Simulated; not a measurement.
Dispersion coefficients C6 (hartree bohr^6) between ground-configuration atoms and ions, from the Casimir-Polder integral (3/pi) of alpha_A(iw) alpha_B(iw). All-electron calculation, scalar-relativistic Kohn-Sham, PBE, spin-polarised, spherical densities, finite nucleus; open shells are filled with parallel spins first (spin-orbit coupling, left out, can overturn this in heavy ions); Fermi nuclear charge, rms radius of each element as measured or else 0.836 A^(1/3) + 0.57 fm. Program: a radial shooting solver on a logarithmic mesh with Libxc functionals. Response by self-consistent Sternheimer equations with the Hartree and adiabatic LDA kernel, the relativistic mass of each level held fixed and spin-orbit coupling left out. For heavy and open-shell atoms this level of theory can miss by tens of per cent.

C6     Pm3+     Dy    Mn+     Pd     Bk      N
Pm3+  39.04
Dy    198.1   2306
Mn+   61.79  541.1  140.8
Pd    84.73  656.7  177.1  227.1
Bk    200.0   2133  515.3  632.1   1988
N     31.26  209.1  60.04  78.68  205.2  28.18

Static polarisabilities (bohr^3): Pm3+ ([Xe] 4f4) 6.688, Dy ([Xe] 4f10 6s2) 155.3, Mn+ ([Ar] 3d5 4s1) 27.15, Pd ([Kr] 4d10) 31.46, Bk ([Rn] 5f9 7s2) 133.0, N ([He] 2s2 2p3) 8.279. The combination rule 2 Ca Cb / ((alpha_b/alpha_a) Ca + (alpha_a/alpha_b) Cb) gives 659.4 for Dy-Pd, against 656.7 from the integral.

Run times: 6 timed runs behind this needed 0.51 to 4 s of wall time each (median 1.8 s), on one thread (processor not recorded).
